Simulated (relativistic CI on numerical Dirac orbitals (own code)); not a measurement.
## Slater and spin-orbit integrals, Ts¹⁰⁸⁺

Computed by Dirac-Coulomb-Breit CI, separate exchange-only KLI orbitals for each configuration, model QED, unscaled Slater integrals (own radial code, finite nucleus).

Slater integrals F^k, G^k are unscaled and averaged over j, outside the closed core 1s2; ζ comes from projecting the Hamiltonian with its Breit term on Σ l·s of the shell.

- 2s2.2p5: ζ(2p) = 7.674e+07 cm⁻¹; <r>(2p) = 0.03673, <r^2>(2p) = 0.001725 (bohr units).
- 2s2.2p4.3s: F^2(2p,2p) = 2.3701e+06, ζ(2p) = 7.729e+07, G^1(2p,3s) = 314670 cm⁻¹; <r>(2p) = 0.0366, <r^2>(2p) = 0.001713, <r>(3s) = 0.09154, <r^2>(3s) = 0.009754 (bohr units).
- 2s2.2p4.3p: F^2(2p,2p) = 2.3694e+06, ζ(2p) = 7.7318e+07, F^2(2p,3p) = 731590, G^0(2p,3p) = 361960, G^2(2p,3p) = 340240, ζ(3p) = 2.2097e+07 cm⁻¹; <r>(2p) = 0.03661, <r^2>(2p) = 0.001714, <r>(3p) = 0.09707, <r^2>(3p) = 0.01117 (bohr units).

Averages of the first 10 configurations, taken without configuration mixing, which lowers the lowest level and can move excited configurations by several eV; other configurations of the list can lie among them:

```json
{"Configuration": "2s2.2p5", "Parity": "odd", "States": "6", "Average energy above the lowest level (eV)": "4756.0"}
{"Configuration": "2s.2p6", "Parity": "even", "States": "2", "Average energy above the lowest level (eV)": "15107.6"}
{"Configuration": "2s2.2p4.3s", "Parity": "even", "States": "30", "Average energy above the lowest level (eV)": "29262.3"}
{"Configuration": "2s2.2p4.3p", "Parity": "odd", "States": "90", "Average energy above the lowest level (eV)": "32245.0"}
{"Configuration": "2s2.2p4.3d", "Parity": "even", "States": "150", "Average energy above the lowest level (eV)": "34305.4"}
{"Configuration": "2p6.3s", "Parity": "even", "States": "2", "Average energy above the lowest level (eV)": "50037.6"}
{"Configuration": "2s.2p5.3s", "Parity": "odd", "States": "24", "Average energy above the lowest level (eV)": "39586.7"}
{"Configuration": "2s2.2p4.4s", "Parity": "even", "States": "30", "Average energy above the lowest level (eV)": "40416.4"}
{"Configuration": "2p6.3p", "Parity": "odd", "States": "6", "Average energy above the lowest level (eV)": "52987.2"}
{"Configuration": "2s2.2p3.3s2", "Parity": "odd", "States": "20", "Average energy above the lowest level (eV)": "54003.9"}
```

The calculation behind this took 0.71 s of wall time on one thread (processor not recorded).
